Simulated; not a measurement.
Reaction (formal exchange of groups at a Zn–Cl bond): `[SiH3][Zn][Cl]` + CH₃NH₂ → `N[CH2][Zn][SiH3]` + HCl

Isolated molecules relaxed with PBE0-D4/def2-TZVP; ΔE leaves out vibrations. CCSD(T)/CBS is the MP2 limit (def2-TZVPP, def2-QZVPP) plus CCSD(T) − MP2 in def2-TZVPP, frozen cores. This one scheme is used for every species. DFT in def2-TZVPP. B3LYP here is the variant with VWN-RPA as its local correlation; programs differ in this. Scalar relativity is left out up to krypton. One conformer a species, not always the lowest.

```csv
level,ΔE (kJ/mol),difference from CCSD(T)/CBS
B3LYP-D4,193.3,-5.1
PBE,180.2,-18.2
PBE0,194.5,-3.9
r2SCANh,198.3,-0.1
r2SCAN0,203.8,5.4
RPA@PBE/def2-TZVPP,181.2,-17.2
CCSD/def2-SVP,194.7,-3.7
HF/def2-TZVPP,237.0,38.6
MP2/CBS(def2),199.9,1.5
CCSD/CBS(def2),204.4,6.0
CCSD(T)/CBS,198.4,0
```

Largest T1 diagnostic among the species: 0.014.

From PBE to PBE0 (25 % exact exchange), in def2-TZVPP and without D4, ΔE moves by +14.4 kJ/mol. Leaving LDA and LC-ωPBE aside and taking each functional with its dispersion term where it has one, the values, not all of them listed here, spread over 34.4 kJ/mol, from revPBE-D4 to BHLYP-D4. LDA lies −6.6 kJ/mol from PBE without D4. The D4 term adds −3.2 kJ/mol with B3LYP and −1.8 kJ/mol with PBE0; it sums over pairs of atoms, weighted by their polarisabilities, and B3LYP, whose exchange is more repulsive, gets the larger term.

Wall-clock times of runs on species here (2 to 11 atoms): CCSD(T)/def2-SVP single point (2 runs), 0.1 to 0.6 s each on 2 threads; PBE0-D4/def2-TZVP vibrational analysis (4 runs), 1.5 to 91 s each on 2 to 4 threads. The processor was Arm Neoverse V2 (where recorded). Some hosts were shared, so the times are rough. The program was a development build.
